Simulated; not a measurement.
Lr, configuration [Rn] 5f14 6d0.5 7s1.5 7p1 (fractional occupations, a model configuration). Calculated with a radial shooting solver on a logarithmic mesh with Libxc functionals: scalar-relativistic Kohn-Sham, r2SCAN, spin-unpolarised, spherical densities, finite nucleus; meta-GGA in the generalised Kohn-Sham scheme; Fermi nuclear charge, rms radius 5.95 fm (estimated from 0.836 A^(1/3) + 0.57 fm).

Unscreened Slater integrals over Kohn-Sham orbitals (cm^-1).

F0(7p,7p): 38382
F2(7p,7p): 20575
F0(7p,6d): 45742
F2(7p,6d): 17601
G1(7p,6d): 14901
G3(7p,6d): 9917.8
F0(7p,7s): 44606
G1(7p,7s): 23067
F0(7p,5f): 50263
F2(7p,5f): 5615.2
G2(7p,5f): 1313.2
G4(7p,5f): 1152.2
F0(6d,6d): 68032
F2(6d,6d): 33253
F4(6d,6d): 21250
F0(6d,7s): 61199
G2(6d,7s): 25586
F0(6d,5f): 90426
F2(6d,5f): 22911
F4(6d,5f): 11052
G1(6d,5f): 10826
G3(6d,5f): 8192.8
G5(6d,5f): 6185.6
F0(7s,7s): 57352
F0(7s,5f): 73734
G3(7s,5f): 3181.0
F0(5f,5f): 202930
F2(5f,5f): 100330
F4(5f,5f): 65556
F6(5f,5f): 48181

Derived for the open shells (J is the average intra-shell exchange parameter used in DFT+U). 6d: Racah B = F2/49 - 5 F4/441 = 437.7 cm^-1, C = 35 F4/441 = 1687 cm^-1, C/B = 3.85, F4/F2 = 0.639, J = (F2 + F4)/14 = 3893 cm^-1. 7p: J = F2/5 = 4115 cm^-1.

The run behind this took 0.25 s (wall time) on one thread (processor not recorded).
